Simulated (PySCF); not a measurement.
Isomers of C10H12, from PBE0-D3(BJ)/def2-SVP geometry optimisation, gas phase (PySCF). One conformer each, no zero-point energy, no frequencies.

Question: Which is lowest in electronic energy at this level?
A. `[cH:1]1[cH:2][cH:3][c:4]2[c:5]([cH:6]1)[CH2:7][CH2:8][CH2:9][CH2:10]2` with C4–C5–C7–C8 -18°, C5–C7–C8–C9 47°, C7–C8–C9–C10 -63°, C8–C9–C10–C4 48°: A = 2788, B = 1129, C = 830.9 MHz, dipole 0.69 D
B. `[CH2:1]=[C:2]([CH3:3])[c:4]1[cH:5][cH:6][cH:7][c:8]([CH3:9])[cH:10]1` with C1–C2–C4–C5 26°: A = 2425, B = 950.7, C = 703.0 MHz, dipole 0.70 D
C. `[CH3:1][c:2]1[cH:3][cH:4][c:5]([CH:6]2[CH2:7][CH2:8]2)[cH:9][cH:10]1` with C4–C5–C6–C7 36°: A = 4050, B = 741.1, C = 661.6 MHz, dipole 0.11 D
D. `C#C[C@@H]1C[C@H]2C=C[C@@H]1CC2`: A = 2483, B = 1146, C = 1139 MHz, dipole 0.62 D
E. `[CH2:1]=[CH:2][c:3]1[cH:4][cH:5][c:6]([CH2:7][CH3:8])[cH:9][cH:10]1` with C1–C2–C3–C4 1°, C5–C6–C7–C8 87° (4-ethylstyrene): A = 3973, B = 685.4, C = 618.6 MHz, dipole 0.64 D
F. `[cH:1]1[cH:2][cH:3][c:4]([CH:5]2[CH2:6][CH2:7][CH2:8]2)[cH:9][cH:10]1` with C3–C4–C5–C6 -55°, C4–C5–C6–C7 144°, C5–C6–C7–C8 -20°, C6–C7–C8–C5 20°, C4–C5–C8–C7 -144°: A = 3644, B = 787.8, C = 720.3 MHz, dipole 0.32 D

Answer: A. That is 1,2,3,4-tetrahydronaphthalene, `c1ccc2c(c1)CCCC2`, 22.5 kcal/mol below the next.

| SMILES | mapped SMILES | E (Eh) | relative (kcal/mol) | relative (kJ/mol) | dipole (D) |
| --- | --- | --- | --- | --- | --- |
| c1ccc2c(c1)CCCC2 | [cH:1]1[cH:2][cH:3][c:4]2[c:5]([cH:6]1)[CH2:7][CH2:8][CH2:9][CH2:10]2 | -387.58908 | 0.0 | 0.0 | 0.69 |
| C=C(C)c1cccc(C)c1 | [CH2:1]=[C:2]([CH3:3])[c:4]1[cH:5][cH:6][cH:7][c:8]([CH3:9])[cH:10]1 | -387.55320 | 22.5 | 94.2 | 0.70 |
| C=Cc1ccc(CC)cc1 | [CH2:1]=[CH:2][c:3]1[cH:4][cH:5][c:6]([CH2:7][CH3:8])[cH:9][cH:10]1 | -387.55035 | 24.3 | 101.7 | 0.64 |
| Cc1ccc(C2CC2)cc1 | [CH3:1][c:2]1[cH:3][cH:4][c:5]([CH:6]2[CH2:7][CH2:8]2)[cH:9][cH:10]1 | -387.54673 | 26.6 | 111.2 | 0.11 |
| c1ccc(C2CCC2)cc1 | [cH:1]1[cH:2][cH:3][c:4]([CH:5]2[CH2:6][CH2:7][CH2:8]2)[cH:9][cH:10]1 | -387.54603 | 27.0 | 113.0 | 0.32 |
| C#C[C@@H]1C[C@H]2C=C[C@@H]1CC2 | [CH:1]#[C:2][C@@H:3]1[CH2:4][C@H:5]2[CH:6]=[CH:7][C@@H:8]1[CH2:9][CH2:10]2 | -387.48018 | 68.3 | 285.9 | 0.62 |

As drawn, the lowest has an aromatic ring, which the highest lacks; the highest has a C≡C bond and a C=C bond outside aromatic rings, which the lowest lacks.

Timing: 6 timed runs behind this (PBE0-D3(BJ)/def2-SVP geometry optimisation; inputs of 22 atoms) took 76 s to 12 min of wall time each (median 1.9 min), on one thread of Intel Xeon 6975P-C (where recorded). Some hosts were shared, so the times are rough.
